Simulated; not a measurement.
Sg2+, 104 electrons, occupied as [Rn] 5f14 6d3 7s1.

Calculated with a radial shooting solver on a logarithmic mesh with Libxc functionals: Dirac Kohn-Sham, PBE, spin-unpolarised, spherical densities, finite nucleus; open shells fill j = l - 1/2 first; Fermi nuclear charge, rms radius 5.97 fm (estimated from 0.836 A^(1/3) + 0.57 fm).

Energy parts (hartree):
part                        energy
total                  -40744.7519
kinetic                 54956.4292
electron-nucleus      -109814.4332
Hartree                 14741.5930
exchange-correlation     -628.3408

Orbitals (lengths in bohr, moments of r in powers of bohr):
orbital  occ.  eigenvalue (hartree)       <r^4>
1s1/2       2             -6068.542   8.828e-08
2s1/2       2             -1201.284  0.00001101
2p1/2       2             -1167.077   5.923e-06
2p3/2       4             -874.1591  0.00001509
3s1/2       2             -316.9804   0.0003930
3p1/2       2             -300.6112   0.0003217
3p3/2       4             -230.6910   0.0006321
3d3/2       4             -205.0306   0.0003853
3d5/2       6             -192.2841   0.0004606
4s1/2       2             -87.86477    0.007492
4p1/2       2             -80.03126    0.007322
4p3/2       4             -60.56308     0.01318
4d3/2       4             -48.29853     0.01279
4d5/2       6             -44.97996     0.01483
4f5/2       6             -28.83383     0.01285
4f7/2       8             -27.88161     0.01377
5s1/2       2             -21.76051      0.1150
5p1/2       2             -18.38634      0.1288
5p3/2       4             -13.08162      0.2343
5d3/2       4              -8.15712      0.3350
5d5/2       6              -7.38624      0.3955
5f5/2       6              -1.78688       1.370
5f7/2       8              -1.65088       1.555
6s1/2       2              -3.93796       2.450
6p1/2       2              -2.84437       3.598
6p3/2       4              -1.92003       7.983
6d3/2       3              -0.76250       36.05
6d5/2       0              -0.69988       46.01
7s1/2       1              -0.78862       93.70

The highest occupied level is 6d3/2 at -20.749 eV. The electron density at the nucleus is 2.052e+07 e/bohr^3. The density falls to 0.001 e/bohr^3 at r = 4.06 bohr. For comparison, the ionisation energy in NIST's Atomic Spectra Database is 25.8 eV (semi-empirical). In exact Kohn-Sham theory the highest level is minus the ionisation energy, but local and semilocal functionals leave it too shallow, through self-interaction and a potential that decays too fast; potentials with the right tail come closer.

Beside tabulated values, note that spin-unpolarised runs miss the spin-polarisation part of the exchange energy of open shells.

The run behind this took 0.22 s (wall time) on one thread (processor not recorded).
